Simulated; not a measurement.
The gradient vanishes at this geometry of CH10Si3 (drawn as C[SiH]([SiH3])[SiH3]).

```xyz
14

C      0.1088     1.7694    -0.8439
Si    -0.0182     0.4046     0.4495
Si    -1.9524    -0.8828     0.1411
Si     1.8605    -0.9961     0.4019
H     -0.7621     2.4269    -0.7973
H      1.0026     2.3751    -0.6790
H      0.1639     1.3483    -1.8500
H     -0.0918     1.0119     1.8123
H     -2.0425    -1.9508     1.1737
H     -3.1775    -0.0397     0.2285
H     -1.9338    -1.5304    -1.2002
H      3.1151    -0.2148     0.5890
H      1.9493    -1.7033    -0.9060
H      1.7781    -2.0183     1.4805
```
Charge 0, spin multiplicity 1.

Problem. Is this stationary point a minimum or a saddle point for PBE0/def2-TZVP, restricted? Give the evidence from the Hessian.

Solution. Minimum. Modes (cm⁻¹): 84, 92, 99, 140, 147, 158, 374, 420, 438, 496, 496, 550 (the lowest ones).
